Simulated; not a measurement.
CH3GeNO, SMILES `[NH2][Ge][CH]=O` (excited triplet) (charge 0, multiplicity 3). This triplet is an excited state, 1.89 eV above the relaxed singlet at the level frozen-core SC-NEVPT2@CASSCF(2e,2o)/cc-pVTZ.

Z-matrix (Å, degrees):
```
Ge
N 1 1.8189
H 2 1.0050 1 122.60
H 2 1.0066 3 113.76 1 -179.95
C 1 1.9941 2 102.10 3 -179.97
O 5 1.2155 1 118.04 2 0.01
H 5 1.0970 6 126.12 4 -180.00
```
Charge 0, spin multiplicity 3.

Q: Give the natural occupations of the active orbitals, the CASSCF energy and the corrected energy for frozen-core SC-NEVPT2@CASSCF(6e,6o)/cc-pVTZ // PBE0-D3(BJ)/def2-TZVP.

A: 
The natural occupations is 1.98, 1.94, 1.00, 1.00, 0.06, 0.02 and the CASSCF energy is -2244.3844 Ha. The corrected energy is -2245.0525 Ha.
